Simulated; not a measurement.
Values are calculated unless marked as measured or tabulated.
Species: the antimony ion Sb29+. Configuration: [Ar] 3d4.

Code: a radial shooting solver on a logarithmic mesh with Libxc functionals. Model: Dirac Kohn-Sham, PBEsol, spin-unpolarised, spherical densities, finite nucleus; open shells are shared between the two j in proportion to 2j + 1; Fermi nuclear charge, rms radius 4.6802 fm.

Energy parts (Ry):
part                        energy
total                 -11857.38286
kinetic                12567.43557
electron-nucleus      -26620.90437
Hartree                 2443.97598
exchange-correlation    -247.89005

Orbitals (lengths in bohr, moments of r in powers of bohr; r(90%) holds 90 % of the orbital's charge):
| orbital | occ. | eigenvalue (Ry) | <r^2> | r(90%) |
|---|---|---|---|---|
| 1s1/2 | 2 | -2319.871 | 0.001095 | 0.0511 |
| 2s1/2 | 2 | -431.7885 | 0.01745 | 0.188 |
| 2p1/2 | 2 | -410.7013 | 0.01293 | 0.168 |
| 2p3/2 | 4 | -392.0235 | 0.01419 | 0.175 |
| 3s1/2 | 2 | -147.3006 | 0.1099 | 0.453 |
| 3p1/2 | 2 | -139.1200 | 0.1027 | 0.444 |
| 3p3/2 | 4 | -135.0566 | 0.1089 | 0.456 |
| 3d3/2 | 1.6 | -121.7400 | 0.08597 | 0.419 |
| 3d5/2 | 2.4 | -120.8288 | 0.08762 | 0.423 |

The highest occupied level is 3d5/2 at -1644.0 eV. The density falls to 0.001 e/bohr^3 at r = 0.93 bohr.

Timing: the calculation behind this took 0.1 s of wall time on one thread (processor not recorded).
